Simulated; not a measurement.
Input (PBE0/def2-TZVPD):

Input:
```yaml
crystal:
  periodic: [false, false, false]
  atoms:
    - {symbol: Cu, position_ang: [-0.00000000, -0.00000000, -1.21726486]}
    - {symbol: Br, position_ang: [0.00000000, 0.00000000, 1.00859089]}
basis:
  gaussian:
    orbitals: def2-TZVPD
hamiltonian:
  xc: {name: PBE0}
total_charge: -1
magnetization: {spin_polarized: true, initial_magnetization: 1}
```

Output:

```
Functional definition: PBE0
integrals: 0.05 GiB planned
838 factors; integrals over basis functions are off by at most 1.1e-3 eV
mean field: 0.74 GiB planned
mean field evaluation 1: about -114554.8296 eV, gradient 2.3e2 eV
mean field evaluation 2: about -114207.6300 eV, gradient 4.4e2 eV
mean field evaluation 4: about -114628.3356 eV, gradient 9.6e1 eV
mean field evaluation 8: about -114674.8715 eV, gradient 2.3e-1 eV
mean field evaluation 16: about -114674.9547 eV, gradient 1.6e-3 eV
mean field evaluation 32: about -114671.9638 eV, gradient 5.8e-5 eV
mean field -114674.95466054 eV, -4214.2268542988 hartree, gradient 7.9e-5 eV, S^2 0.753611; 2 other end points of the search recorded, 0 dependent functions left out
reference -114674.95468823 eV, -4214.2268553162 hartree; 33, 32 occupied and 72, 73 virtual orbitals, 838 factors
Total energy: -114674.95468823 eV, -4214.2268553162 hartree
```
